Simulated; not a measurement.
Molecular dynamics of Cl2H2OSn

Input file:

```yaml
crystal:
  periodic: [false, false, false]
  atoms:
    - { symbol: Sn, position_ang: [0.0345, -0.046009, -0.062313] }
    - { symbol: Cl, position_ang: [-0.167878, 0.026793, 2.264681] }
    - { symbol: H, position_ang: [1.649525, 0.013641, -0.573356] }
    - { symbol: O, position_ang: [-0.921688, 1.489133, -0.82301] }
    - { symbol: H, position_ang: [-1.851089, 1.523548, -0.563815] }
    - { symbol: Cl, position_ang: [-1.04187, -2.005705, -0.741887] }
basis:
  gaussian: { orbitals: def2-SVP }
hamiltonian:
  xc: pbe0
  dispersion: d4
md:
  timestep: 0.5
  n_steps: 100
  ensemble: nvt_langevin
  temperature: 300.0
  initial_velocities: maxwell_boltzmann
  seed: 130088
  friction: 0.02
```

Command:

```bash
$ dft run input.yaml --threads 1 --pin off --max-ram 2048MiB --backend cpu --events-out ev --progress --plain --runs-dir out
```

It starts from a relaxed structure.

Output, in part (one step line in 4, the closing report, with atoms numbered from 0):

```
md step     0: t =     0.00 fs  T =   250.0 K  F+E_penalty+E_count = -32939.21671226 eV  E_kin = 0.193890 eV  (25 SCF iters)
md step     4: t =     2.00 fs  T =   224.6 K  F+E_penalty+E_count = -32939.17552501 eV  E_kin = 0.174216 eV  (24 SCF iters)
md step     8: t =     4.00 fs  T =   281.5 K  F+E_penalty+E_count = -32939.20108301 eV  E_kin = 0.218341 eV  (32 SCF iters)
md step    12: t =     6.00 fs  T =   212.3 K  F+E_penalty+E_count = -32939.15859641 eV  E_kin = 0.164642 eV  (28 SCF iters)
md step    16: t =     8.00 fs  T =   273.6 K  F+E_penalty+E_count = -32939.18494599 eV  E_kin = 0.212162 eV  (27 SCF iters)
md step    20: t =    10.00 fs  T =   267.5 K  F+E_penalty+E_count = -32939.14837601 eV  E_kin = 0.207449 eV  (27 SCF iters)
md step    24: t =    12.00 fs  T =   269.3 K  F+E_penalty+E_count = -32939.15319067 eV  E_kin = 0.208840 eV  (27 SCF iters)
md step    28: t =    14.00 fs  T =   256.9 K  F+E_penalty+E_count = -32939.13713387 eV  E_kin = 0.199236 eV  (28 SCF iters)
md step    32: t =    16.00 fs  T =   221.1 K  F+E_penalty+E_count = -32939.13646758 eV  E_kin = 0.171458 eV  (28 SCF iters)
md step    36: t =    18.00 fs  T =   268.2 K  F+E_penalty+E_count = -32939.14421760 eV  E_kin = 0.208043 eV  (25 SCF iters)
md step    40: t =    20.00 fs  T =   265.6 K  F+E_penalty+E_count = -32939.13733621 eV  E_kin = 0.205999 eV  (22 SCF iters)
md step    44: t =    22.00 fs  T =   318.6 K  F+E_penalty+E_count = -32939.18010322 eV  E_kin = 0.247089 eV  (28 SCF iters)
md step    48: t =    24.00 fs  T =   274.8 K  F+E_penalty+E_count = -32939.14571430 eV  E_kin = 0.213104 eV  (28 SCF iters)
md step    52: t =    26.00 fs  T =   226.9 K  F+E_penalty+E_count = -32939.17365365 eV  E_kin = 0.175974 eV  (27 SCF iters)
md step    56: t =    28.00 fs  T =   232.8 K  F+E_penalty+E_count = -32939.14305641 eV  E_kin = 0.180550 eV  (22 SCF iters)
md step    60: t =    30.00 fs  T =   245.4 K  F+E_penalty+E_count = -32939.18521323 eV  E_kin = 0.190354 eV  (28 SCF iters)
md step    64: t =    32.00 fs  T =   263.9 K  F+E_penalty+E_count = -32939.17541167 eV  E_kin = 0.204661 eV  (28 SCF iters)
md step    68: t =    34.00 fs  T =   267.5 K  F+E_penalty+E_count = -32939.17973902 eV  E_kin = 0.207448 eV  (28 SCF iters)
md step    72: t =    36.00 fs  T =   188.2 K  F+E_penalty+E_count = -32939.16075312 eV  E_kin = 0.145930 eV  (24 SCF iters)
md step    76: t =    38.00 fs  T =   207.4 K  F+E_penalty+E_count = -32939.17396944 eV  E_kin = 0.160851 eV  (28 SCF iters)
md step    80: t =    40.00 fs  T =   188.1 K  F+E_penalty+E_count = -32939.16553625 eV  E_kin = 0.145878 eV  (28 SCF iters)
md step    84: t =    42.00 fs  T =   168.9 K  F+E_penalty+E_count = -32939.15297506 eV  E_kin = 0.130977 eV  (28 SCF iters)
md step    88: t =    44.00 fs  T =   120.7 K  F+E_penalty+E_count = -32939.11758831 eV  E_kin = 0.093587 eV  (22 SCF iters)
md step    92: t =    46.00 fs  T =   130.4 K  F+E_penalty+E_count = -32939.12372979 eV  E_kin = 0.101166 eV  (28 SCF iters)
md step    96: t =    48.00 fs  T =   157.9 K  F+E_penalty+E_count = -32939.13994387 eV  E_kin = 0.122485 eV  (25 SCF iters)
md step   100: t =    50.00 fs  T =   193.3 K  F+E_penalty+E_count = -32939.14540404 eV  E_kin = 0.149925 eV  (25 SCF iters)
Total energy: -32939.14543083 eV, -1210.4912676283 hartree
Atom 0 at     0.067731    -0.084954    -0.052363 Å, force     0.100551    -0.059409    -0.200640 eV/Å
Atom 1 at    -0.126039     0.000861     2.259067 Å, force     0.060066    -0.134721     0.232241 eV/Å
Atom 2 at     1.607855    -0.223677    -0.723129 Å, force     0.207132     0.051983     0.116077 eV/Å
Atom 3 at    -0.787468     1.545391    -0.669766 Å, force     1.048348     0.171021    -0.867860 eV/Å
Atom 4 at    -1.570581     1.745969    -0.189564 Å, force    -1.196551     0.344294     0.695714 eV/Å
Atom 5 at    -1.214498    -1.813700    -0.908572 Å, force    -0.219546    -0.373169     0.024467 eV/Å
Dipole moment:     0.214807     0.098538     0.020278 e Å
```

All steps were run. The mean temperature of the second half is 33 % below the set value. A run of 0.05 ps of so small a system gives no equilibrium averages.

The same pairs are bonded in the first frame and the last. Pairs count as bonded within 1.25 times the sum of covalent radii (0.12 Å more for H–H).

Last frame:

```xyz
6
Properties=species:S:1:pos:R:3
Sn 0.068 -0.085 -0.052
Cl -0.126 0.001 2.259
H 1.608 -0.224 -0.723
O -0.787 1.545 -0.670
H -1.571 1.746 -0.190
Cl -1.214 -1.814 -0.909
```

Time of the run: 7.6 min on 1 thread of Intel(R) Xeon(R) Platinum 8259CL CPU @ 2.50GHz (Skylake/Cascade Lake), on a shared host, peak memory 0.21 GiB.
